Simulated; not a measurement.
CH4FISi2 at its PBE0-D4/def2-TZVP geometry, where that method's forces vanish. The species carries charge 0 and has multiplicity 1. I takes the def2 core potential. The bonds changed during the relaxation, so this is another structure than the one it started from.

```xyz
9

F    -0.1325    1.1287    1.9092
C     0.0352    0.0457    1.0466
Si   -0.7714    0.3470   -0.6195
Si    1.7422    0.1298    0.1196
I     1.6390   -2.2744   -0.6237
H    -0.1917   -0.8876    1.5580
H    -1.4073   -0.7726   -1.3410
H    -1.4969    1.6358   -0.6884
H     0.5835    0.6477   -1.3607
```

Task: What forces (eV/Å) does r2SCAN-D4/def2-TZVPP give on these atoms in the Gaussian-basis code of the program? (Estimate.)

Result: Computed: 
```
F1  -0.055  0.305  0.229
C2   0.021 -0.316 -0.165
Si3 -0.078  0.036 -0.049
Si4  0.018  0.063 -0.056
I5   0.046 -0.110 -0.021
H6  -0.008  0.009  0.020
H7   0.015  0.017  0.003
H8   0.018 -0.013  0.012
H9   0.024  0.009  0.028
```

Wall-clock times of runs on this molecule (9 atoms): PBE0-D4/def2-TZVPP single point, 3.8 s; PBE0-D4/def2-TZVP vibrational analysis, 2.7 min. They ran on 4 threads of Arm Neoverse V2. The hosts were shared, so the times are rough. The program was a development build.
